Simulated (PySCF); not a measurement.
States of one metal complex from SC-NEVPT2 in the d shell, PySCF, above the ground state:

```
2S+1  degeneracy  energy / cm⁻¹  f (electric dipole)
   5           1              0                    –
   5           1           1821              4.2e-08
   5           1           4736              2.7e-07
   5           1           5302              2.1e-05
   5           1          11516              2.1e-07
   3           1          13023                    –
   3           1          18729                    –
   3           1          18810                    –
   3           1          19078                    –
   3           1          19425                    –
   3           1          21138                    –
   3           1          21184                    –
```

**Question.** Which of these complexes, all computed at model or optimised geometries, gave the data?
A. [Cr(NCO)4]2- (d4, nearly square planar)
B. [Fe(H2O)5]2+ (d6, trigonal bipyramidal)
C. [Mn(H2O)4]3+ (d4, tetrahedral)
D. Fe(CH3)2 (d6, linear)

**Answer.** B. [Fe(H2O)5]2+ (d6, trigonal bipyramidal) has 5A'', then 5A'' at 1821, 5A' at 4736 cm⁻¹ (NEVPT2). The others: [Cr(NCO)4]2- (d4, nearly square planar) has 5B2, then 3B2 at 17955, 3E at 18120 cm⁻¹ (NEVPT2); Fe(CH3)2 (d6, linear) has 5Eg, then 5Eg at 3672, 5A1g at 3782 cm⁻¹ (NEVPT2); [Mn(H2O)4]3+ (d4, tetrahedral) has 5B2 (from 5T2), then 5E (from 5T2) at 1833, 5A1 (from 5E) at 6930 cm⁻¹ (NEVPT2).

On [Fe(H2O)5]2+: NEVPT2 lifts 5A' from 4308 to 5302 cm⁻¹; on the d shell alone such lifts tend to overshoot.

Run times: 4 timed runs behind this (inputs of 9 to 16 atoms) took 9.1 to 51 s of wall time each, on one thread of various Arm Neoverse and Intel Xeon processors. The hosts were shared, so the times are rough.
